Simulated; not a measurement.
Species: Br18+. Configuration: [Ne] 3s1.5 3p5 4f0.5 (fractional occupations, a model configuration). Method: non-relativistic Kohn-Sham, TPSS, spin-unpolarised, spherical densities, point nucleus; meta-GGA in the generalised Kohn-Sham scheme; computed with a radial shooting solver on a logarithmic mesh with Libxc functionals.

Normalised radial functions P(r) = r R(r), r in bohr:

r,1s,4f
0.003791,1.3558,0.0000
0.004274,1.5031,0.0000
0.004819,1.6627,0.0000
0.005434,1.8349,0.0000
0.006127,2.0193,0.0000
0.006908,2.2154,0.0000
0.007788,2.4222,0.0000
0.008781,2.6379,0.0000
0.009901,2.8602,0.0000
0.01116,3.0859,0.0000
0.01259,3.3108,0.0000
0.01419,3.5298,0.0000
0.016,3.7367,0.0000
0.01804,3.9243,0.0000
0.02034,4.0844,0.0000
0.02293,4.2082,0.0001
0.02607,4.2902,0.0001
0.02939,4.3106,0.0002
0.03314,4.2688,0.0003
0.03736,4.1588,0.0005
0.04212,3.9778,0.0008
0.0475,3.7268,0.0012
0.05355,3.4115,0.0018
0.06038,3.0424,0.0028
0.06808,2.6348,0.0043
0.07676,2.2081,0.0065
0.08654,1.7833,0.0097
0.09758,1.3817,0.0145
0.11,1.0219,0.0214
0.124,0.7173,0.0314
0.1399,0.4748,0.0455
0.1577,0.2943,0.0651
0.1792,0.1628,0.0943
0.2021,0.0857,0.1315
0.2278,0.0410,0.1807
0.2569,0.0176,0.2442
0.2896,0.0067,0.3240
0.3266,0.0022,0.4214
0.3682,0.0006,0.5356
0.4151,0.0002,0.6627
0.4681,0.0000,0.7955
0.5278,0.0000,0.9255
0.595,0.0000,1.0409
0.6709,0.0000,1.1253
0.7564,0.0000,1.1631
0.8529,0.0000,1.1443
0.9616,0.0000,1.0652
1.084,0.0000,0.9307
1.232,0.0000,0.7440
1.389,0.0000,0.5538
1.567,0.0000,0.3752
1.766,0.0000,0.2283
1.991,0.0000,0.1231
2.245,0.0000,0.0579
2.532,0.0000,0.0233
2.854,0.0000,0.0079

1s: eigenvalue -13814.4 eV, 0 radial nodes, <r> = 0.0437 bohr, 90 % of the charge inside 0.0777 bohr. 4f: eigenvalue -305.70 eV, 0 radial nodes, <r> = 0.883 bohr, 90 % of the charge inside 1.30 bohr.

Timing: the calculation behind this needed 0.05 s of wall time on one thread (processor not recorded).
